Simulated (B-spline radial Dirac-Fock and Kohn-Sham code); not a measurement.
Core and valence levels of Am¹¹⁺

System: americium as Am¹¹⁺, configuration 1s2 2s2 2p6 3s2 3p6 3d10 4s2 4p6 4d10 4f14 5s2 5p6 5d10 5f2 6s2 6p2; nuclear rms radius 5.9048 fm (A = 243).

Input of the calculation (task.json; shells as n, l, electrons):

```json
{"items": [{
  "Z": 95,
  "q": 11,
  "cfg": [[1, 0, 2], [2, 0, 2], [2, 1, 6], [3, 0, 2], [3, 1, 6], [3, 2, 10], [4, 0, 2], [4, 1, 6], [4, 2, 10], [4, 3, 14], [5, 0, 2], [5, 1, 6], [5, 2, 10], [5, 3, 2], [6, 0, 2], [6, 1, 2]],
  "A": 243,
  "rrms": 5.9048,
  "do": ["binding"]
}]}
```

Run with: `python xray_run.py task.json out`

Method: Dirac-Fock (average of configuration) total-energy differences with a finite nucleus, the Breit interaction including its frequency dependence, and self-energy and vacuum-polarisation corrections. Computed with a radial B-spline solver. Correlation energy is missing from these numbers. Energies are counted from the vacuum level.

All terms are in eV, carry their sign (relaxation lowers the binding energy) and add up to the binding energy; ⟨r⟩ is the mean radius of the orbital in the initial state.

```csv
subshell,−ε (Koopmans),relaxation,Gaunt,retardation,self-energy,vacuum polarisation,binding energy,⟨r⟩ (bohr)
K (1s),126089.1,-102.45,-594.81,57.74,-389.35,101.89,125162.1,0.013
L1 (2s),24181.6,-59.26,-73.56,5.79,-65.05,16.50,24006.0,0.054
L2 (2p1/2),23325.2,-65.35,-123.75,11.52,-6.72,2.17,23143.0,0.043
L3 (2p3/2),18826.1,-58.60,-77.10,18.70,-6.01,-0.49,18702.6,0.054
M1 (3s),6390.3,-31.55,-14.76,1.18,-15.27,3.88,6333.8,0.140
M2 (3p1/2),6000.4,-33.24,-24.75,1.86,-1.97,0.56,5942.9,0.131
M3 (3p3/2),4944.8,-29.56,-14.92,3.82,-1.60,-0.15,4902.4,0.150
M4 (3d3/2),4335.2,-33.38,-11.03,1.09,0.96,-0.17,4292.6,0.130
M5 (3d5/2),4126.5,-32.18,-7.76,1.19,0.44,-0.16,4088.0,0.135
N1 (4s),1838.5,-12.58,-3.46,0.28,-4.10,1.05,1819.7,0.303
N2 (4p1/2),1659.6,-12.80,-5.89,0.42,-0.44,0.14,1641.1,0.301
N3 (4p3/2),1376.2,-10.94,-3.20,0.93,-0.35,-0.06,1362.6,0.337
N4 (4d3/2),1092.1,-11.28,-1.86,0.15,0.30,-0.06,1079.4,0.333
N5 (4d5/2),1040.2,-10.74,-1.07,0.19,0.18,-0.05,1028.7,0.344
N6 (4f5/2),665.4,-11.70,0.03,-0.10,0.28,-0.04,653.9,0.330
N7 (4f7/2),651.7,-11.41,0.39,-0.09,0.22,-0.04,640.8,0.335
O1 (5s),564.3,-3.41,-0.80,0.06,-1.04,0.27,559.4,0.627
O2 (5p1/2),489.9,-3.28,-1.33,0.09,-0.07,0.03,485.3,0.649
O3 (5p3/2),419.3,-2.60,-0.66,0.22,-0.05,-0.02,416.2,0.721
O4 (5d3/2),305.7,-2.22,-0.26,0.02,0.10,-0.02,303.3,0.786
O5 (5d5/2),294.6,-2.04,-0.10,0.03,0.07,-0.02,292.5,0.810
"O6,7 (5f)",173.9,-1.13,0.13,-0.02,0.06,-0.01,172.9,1.011
P1 (6s),212.2,-0.49,-0.21,0.01,-0.28,0.07,211.3,1.250
"P2,3 (6p)",175.7,-0.32,-0.23,0.05,-0.01,0.00,175.2,1.456
```

For the deepest level, K (1s), the Breit terms make up -0.429 % of the binding energy, QED -0.230 % and orbital relaxation -0.082 %.

Spin-orbit splittings: 2p 4440.4 eV, 3p 1040.5 eV, 3d 204.6 eV, 4p 278.5 eV, 4d 50.68 eV, 4f 13.11 eV, 5p 69.17 eV, 5d 10.74 eV.

Going to the tabulated ground configuration of the next ion removes an electron from O6,7 (5f), computed at 172.9 eV. NIST lists 184 ± 9 eV as the ionisation energy of this species (theoretical), +11.10 eV from the computed value. Where a p, d or f shell is open in either ion the computed value averages over both j values and all terms, while the table refers to the lowest levels; that difference holds spin-orbit splitting (largest in heavy or highly charged ions), term energies where several electrons share open shells, and correlation, and it can reach 10 % or more.
